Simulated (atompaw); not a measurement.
**plutonium: PAW (atompaw) pseudisation with PBE, scalar-relativistic reference atom.**

* Element: plutonium (Pu)
* Generator: atompaw 4.2.0.5
* Type: PAW
* Functional: PBE
* Relativity: scalar-relativistic
* Frozen core: [Rn]
* Valence charge: 8
* Reference configuration: 5f6 6d0 7s2 7p0
* Partial waves: 7s (bound): rc 3.00 bohr; 7s channel at 0.1 Ry: rc 3.00 bohr; 7p (bound, empty): rc 3.00 bohr; 7p channel at 3.2 Ry: rc 3.00 bohr; 6d (bound, empty): rc 3.00 bohr; 6d channel at 0.35 Ry: rc 3.00 bohr; 5f (bound): rc 1.50 bohr; 5f channel at 0.15 Ry: rc 1.50 bohr
* Local potential: troulliermartins scheme with l = 4 at 0.5 Ry, radius 2.30 bohr
* Core correction: smooth core density matched at 1.42 bohr
* Augmentation charge: besselshape compensation charge, radius 2.90 bohr; PAW radius 3.00 bohr; waves and projectors: custom rrkj gramschmidtortho

* Cutoffs needed: 70 Ry and 100 Ry (the cutoffs (Ry, on a coarse ladder) from which the occupation-weighted sum of valence levels, in a spherical-Bessel basis at the reference potential, stays within 10 and 1 mRy of its value at 400 Ry)
* Ghost test: ghost states, extra bound levels that the all-electron valence spectrum of the same l lacks: s at -90.1 eV, p at -77.1 eV; a true bound ghost makes a file unfit for plane-wave use (spherical-Bessel basis up to 400 Ry, 20 bohr box)
* Lowest eigenvalue of the overlap operator: 0.01 (p channel)
* Overlap eigenvalues printed by atompaw (projector basis): 0.0206, 0.0649, 0.173, 2.73, 2.82, 10.7, 18, 28.3
* Share of each valence orbital outside the PAW sphere: 7s 78 %, 7p 96 %, 6d 57 %, 5f 5 %

The atompaw run behind this needed 25 s of wall time on one thread (processor not recorded).
